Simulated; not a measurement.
Program: an electronic-structure code.

The input (input.yaml):

```yaml
crystal:
  lattice:
    - [8.1, 0.0, 0.0]
    - [0.0, 5.727565, 0.0]
    - [0.0, 0.0, 18.295674]
  atoms:
    - { symbol: Al, position: [0.25, 0.25, 0.0546577] }
    - { symbol: Al, position: [0.75, 0.25, 0.0546577] }
    - { symbol: Al, position: [0.25, 0.75, 0.0546577] }
    - { symbol: Al, position: [0.75, 0.75, 0.0546577] }
    - { symbol: Al, position: [-7.524e-05, -2.861e-05, 0.12463812] }
    - { symbol: Al, position: [0.50007071, -2.881e-05, 0.12463652] }
    - { symbol: Al, position: [0.00011254, 0.49994991, 0.12472406] }
    - { symbol: Al, position: [0.49988489, 0.49994927, 0.12472487] }
    - { symbol: Al, position: [0.24999269, 0.24996278, 0.20316899] }
    - { symbol: Al, position: [0.74999378, 0.25003385, 0.2031415] }
    - { symbol: Al, position: [0.24999247, 0.74977912, 0.20319188] }
    - { symbol: Al, position: [0.74999406, 0.74982484, 0.203164] }
    - { symbol: Al, position: [-6.254e-05, -6.864e-05, 0.27312021] }
    - { symbol: Al, position: [0.50004661, -6.905e-05, 0.27311712] }
    - { symbol: Al, position: [-0.00016126, 0.49986888, 0.2732574] }
    - { symbol: Al, position: [0.50014331, 0.49986783, 0.27325761] }
    - { symbol: Hf, position: [0.24984339, 0.72572408, 0.58136879] }
    - { symbol: Cl, position: [0.01492639, 0.49590906, 0.58017935] }
    - { symbol: Cl, position: [0.48474781, 0.49586515, 0.58057867] }
    - { symbol: Cl, position: [0.25028676, 0.95961703, 0.47818789] }
    - { symbol: Cl, position: [0.24940456, 0.95312313, 0.68589675] }
basis:
  ecutwfc: 420.0
kpoints:
  mp_grid: { grid: [2, 3, 1] }
hamiltonian:
  xc: pbe
  pseudopotentials: { kind: paw, paw: { folder: soft_1 } }
scf:
  occupations: { method: gaussian, width: 0.1 }
  lower_state_search: "off"
  max_iter: 84
neb:
  images: 3
  f_tol: 0.05
  max_iterations: 8
  order_check: false
  constraints: [{ sites: [0, 1, 2, 3] }]
  final_atoms:
    - { symbol: Al, position: [0.25, 0.25, 0.0546577] }
    - { symbol: Al, position: [0.75, 0.25, 0.0546577] }
    - { symbol: Al, position: [0.25, 0.75, 0.0546577] }
    - { symbol: Al, position: [0.75, 0.75, 0.0546577] }
    - { symbol: Al, position: [0.00011254, -5.01e-05, 0.12472406] }
    - { symbol: Al, position: [0.49988489, -5.074e-05, 0.12472487] }
    - { symbol: Al, position: [-7.524e-05, 0.49997138, 0.12463812] }
    - { symbol: Al, position: [0.50007071, 0.49997118, 0.12463652] }
    - { symbol: Al, position: [0.24999247, 0.24977911, 0.20319188] }
    - { symbol: Al, position: [0.74999406, 0.24982483, 0.203164] }
    - { symbol: Al, position: [0.24999269, 0.74996277, 0.20316899] }
    - { symbol: Al, position: [0.74999378, 0.75003384, 0.2031415] }
    - { symbol: Al, position: [-0.00016126, -0.00013113, 0.2732574] }
    - { symbol: Al, position: [0.50014331, -0.00013218, 0.27325761] }
    - { symbol: Al, position: [-6.254e-05, 0.49993135, 0.27312021] }
    - { symbol: Al, position: [0.50004661, 0.49993094, 0.27311712] }
    - { symbol: Hf, position: [0.24984339, 1.22572407, 0.58136879] }
    - { symbol: Cl, position: [0.01492639, 0.99590905, 0.58017935] }
    - { symbol: Cl, position: [0.48474781, 0.99586514, 0.58057867] }
    - { symbol: Cl, position: [0.25028676, 1.45961702, 0.47818789] }
    - { symbol: Cl, position: [6.24940456, 7.45312312, 6.68589675] }
```

Run as:

```bash
$ dft run input.yaml --threads 2 --pin off --max-ram 5120MiB --backend cpu --events-out ev --progress --plain --runs-dir out
```

What does the program answer?

No converged result was reached.

```
[...]
Error: refused after 18 iterations: one_centre_occupation = 2.76e0 (threshold 2.00e0); read on the Al atom at site 11 (counted from 0), in its partial waves of l = 2. The loop had accepted its state. The figure is how many electrons the atom's PAW partial-wave expansion lays in one spin orbital inside its sphere. Of a state that the partial waves describe, at an atom whose sphere does not reach far into another's, it is at most what a level can hold: about one, and more with the corrected …
```

Time and hardware: the PBE path search behind this (21 atoms in its input) lasted 2.1 min of wall time on 2 threads of Arm Neoverse V2, with a peak memory of 1.7 GiB. The host was shared, so the time is rough. The program was a development build.
